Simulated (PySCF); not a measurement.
Molfile (atoms numbered from 1):
```
C7H10Se
     RDKit          3D

 18 19  0  0  0  0  0  0  0  0999 V2000
    2.2310    0.5886   -0.0063 C   0  0  0  0  0  0  0  0  0  0  0  0
    2.4192   -0.6893   -0.3523 C   0  0  0  0  0  0  0  0  0  0  0  0
    1.0486   -1.8660    0.2162 Se  0  0  0  0  0  2  0  0  0  0  0  0
   -0.0178   -0.2342    0.6040 C   0  0  2  0  0  0  0  0  0  0  0  0
   -0.9516    0.0513   -0.5387 C   0  0  0  0  0  0  0  0  0  0  0  0
   -2.2832   -0.6247   -0.6155 C   0  0  0  0  0  0  0  0  0  0  0  0
   -2.2082    0.8388   -0.2879 C   0  0  0  0  0  0  0  0  0  0  0  0
    1.0164    0.8760    0.8284 C   0  0  0  0  0  0  0  0  0  0  0  0
    2.9488    1.3744   -0.2573 H   0  0  0  0  0  0  0  0  0  0  0  0
    3.2762   -1.0831   -0.9022 H   0  0  0  0  0  0  0  0  0  0  0  0
   -0.5921   -0.4362    1.5201 H   0  0  0  0  0  0  0  0  0  0  0  0
   -0.4388    0.2356   -1.4893 H   0  0  0  0  0  0  0  0  0  0  0  0
   -2.6562   -0.9230   -1.5982 H   0  0  0  0  0  0  0  0  0  0  0  0
   -2.5483   -1.3151    0.1911 H   0  0  0  0  0  0  0  0  0  0  0  0
   -2.5270    1.5619   -1.0431 H   0  0  0  0  0  0  0  0  0  0  0  0
   -2.4213    1.1435    0.7412 H   0  0  0  0  0  0  0  0  0  0  0  0
    1.3131    0.9119    1.8937 H   0  0  0  0  0  0  0  0  0  0  0  0
    0.5638    1.8536    0.5929 H   0  0  0  0  0  0  0  0  0  0  0  0
  1  2  2  0
  2  3  1  0
  3  4  1  0
  4  5  1  0
  5  6  1  0
  6  7  1  0
  4  8  1  0
  8  1  1  0
  7  5  1  0
  1  9  1  0
  2 10  1  0
  4 11  1  1
  5 12  1  0
  6 13  1  0
  6 14  1  0
  7 15  1  0
  7 16  1  0
  8 17  1  0
  8 18  1  0
M  END
```

Geometry: PBE0-D3(BJ)/def2-SVP; GIAO shifts from PySCF 2.14.0 with density-fitted response routines, gas phase, non-relativistic, averaged over equivalent atoms.

At mPW1PW91/pcSseg-1 (210 basis functions, 38 s wall time on 1 thread of an x86-64 server CPU, shared host):
| atoms | δ (ppm) |
| --- | --- |
| C2 | 139.2 |
| C1 | 128.6 |
| C4 | 61.3 |
| C8 | 45.3 |
| C5 | 20.7 |
| C7 | 9.7 |
| C6 | 8.6 |
| Se3 | 442.5 |
| H10 | 6.42 |
| H9 | 5.63 |
| H17 | 2.88 |
| H18 | 2.75 |
| H11 | 2.27 |
| H12 | 1.11 |
| H15 | 0.60 |
| H13 | 0.60 |
| H16 | 0.18 |
| H14 | 0.10 |

References, each an isolated molecule treated in the same way: TMS for 13C (σ = 183.54 ppm) and 1H (σ = 31.32 ppm); Me2Se for 77Se (σ = 1759.66 ppm).

Q: Estimate the result of repeating the calculation with PBE0/pcSseg-1.

A: 
| atoms | δ at PBE0/pcSseg-1 | change |
| --- | --- | --- |
| C2 | 138.8 | -0.4 |
| C1 | 128.5 | -0.1 |
| C4 | 61.3 | +0.0 |
| C8 | 45.3 | +0.0 |
| C5 | 20.7 | +0.0 |
| C7 | 9.6 | -0.1 |
| C6 | 8.5 | -0.1 |
| Se3 | 441.8 | -0.7 |
| H10 | 6.43 | +0.01 |
| H9 | 5.65 | +0.02 |
| H17 | 2.89 | +0.01 |
| H18 | 2.76 | +0.01 |
| H11 | 2.27 | +0.00 |
| H12 | 1.11 | +0.00 |
| H15 | 0.60 | +0.00 |
| H13 | 0.60 | +0.00 |
| H16 | 0.18 | +0.00 |
| H14 | 0.10 | +0.00 |

Referencing at the same level of theory: 13C (184.41 ppm), 1H (31.27 ppm) against TMS; Me2Se for 77Se (1769.71 ppm).

The largest change is at Se3 (selenium bonded to 2 C, in a 5-membered ring). Cost: 210 basis functions, 40 s wall time on 1 thread of an x86-64 server CPU, shared host. The order of the carbon signals is the same at both levels.

Relativistic effects, spin–orbit coupling among them, are left out; they matter for Se and for the light atoms bonded to it.
